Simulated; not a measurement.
All-electron atom: the einsteinium ion Es2+ in [Rn] 5f11. Calculated with a radial shooting solver on a logarithmic mesh with Libxc functionals: Dirac Kohn-Sham, SOGGA, spin-unpolarised, spherical densities, point nucleus; open shells fill j = l - 1/2 first.

X-ray form factor f0, the Fourier transform of the density (f0(0) = 97):

| sin(theta)/lambda (1/angstrom) | f0 (electrons) |
|---|---|
| 0.05 | 96.033 |
| 0.1 | 93.320 |
| 0.15 | 89.334 |
| 0.2 | 84.649 |
| 0.25 | 79.763 |
| 0.3 | 75.022 |
| 0.4 | 66.598 |
| 0.5 | 59.720 |
| 0.6 | 54.083 |
| 0.8 | 45.329 |
| 1 | 38.810 |
| 1.25 | 32.567 |
| 1.5 | 27.542 |
| 2 | 20.037 |

The run behind this took 0.36 s (wall time) on one thread (processor not recorded).
